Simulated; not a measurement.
`CC[N](C)[Hf]([F])([F])[F]` + acetylene → `C#[C][Hf]([F])([F])[F]` + ethylmethylamine at 600 K and 1 bar (formal exchange of groups at the Hf–N bond).

Program: an electronic-structure code. Geometries: PBE0-D4/def2-TZVP. ΔE: electronic, gas phase. CCSD(T)/CBS adds triple-zeta CCSD(T) − MP2 to the extrapolated MP2 energy (def2 sets, frozen cores). This one scheme is used for every species. Elements past krypton have def2 core potentials. For Hf outer-core shells are correlated without core-valence functions, which leaves a few kJ/mol of doubt a bond. One conformer a species, not always the lowest.

```
                    species  CCSD(T)/CBS energy (Eh)  H − E (kJ/mol)  S (J/(mol·K))
`CC[N](C)[Hf]([F])([F])[F]`               -521.23827           399.0          610.8
                      `C#C`                -77.22717            96.2          235.4
   `C#[C][Hf]([F])([F])[F]`               -424.18412           124.7          462.3
                     `CCNC`               -174.26710           371.8          385.5
```

H − E and S are ideal-gas, rigid-rotor, harmonic terms from PBE0-D4/def2-TZVP, for one conformer and one mirror image of each species. 1 Eh = 2625.50 kJ/mol, R = 8.31446 J/(mol·K).

Problem. By hand: ΔE, ΔH, ΔS and ΔG.

Solution. ΔE = (-424.18412) + (-174.26710) − (-521.23827) − (-77.22717) = 0.01422 Eh = 37.3 kJ/mol. Δ(H − E) = 124.7 + 371.8 − 399.0 − 96.2 = 1.3, so ΔH = 38.6 kJ/mol. ΔS = 462.3 + 385.5 − 610.8 − 235.4 = 1.6 J/(mol·K). ΔG = 38.6 − 600 × (1.6)/1000 = 37.6 kJ/mol.

Problem. By hand: the equilibrium constant, and the temperature at which ΔG would vanish if ΔH and ΔS stayed fixed.

Solution. log₁₀ K = −ΔG/(RT ln 10) = -3.3. ΔG = 0 at ΔH/ΔS = 24125 K, far beyond where these terms or the molecules hold.

The number of gas molecules stays the same, so ΔS is small and ΔH decides. A doubt of 5 kJ/mol in ΔE shifts log₁₀ K by 0.4 here. Other conformers and mirror images would add mixing entropy, several J/(mol·K) or more a flexible species. Modes under 60 cm⁻¹, often nearly free rotors, make the harmonic entropy too high. These are equilibria of isolated gas molecules and say nothing of rates. Largest T1 diagnostic: 0.016 (customary marks: 0.02 for closed shells, 0.045 for open ones).

Wall times of runs on species here (4 to 16 atoms): PBE0-D4/def2-TZVP relaxation (4 runs), 2.4 to 50 s each on 2 to 4 threads, plus one NVIDIA H100 GPU for one of the runs; PBE0-D4/def2-TZVP vibrational analysis (4 runs), 6 s to 3.3 min each on 2 to 4 threads, plus one NVIDIA H100 GPU for one of the runs. They ran on AMD EPYC 7R13 or Arm Neoverse V1 (where recorded). Some hosts and some GPUs were shared, so the times are rough. The program was a development build.
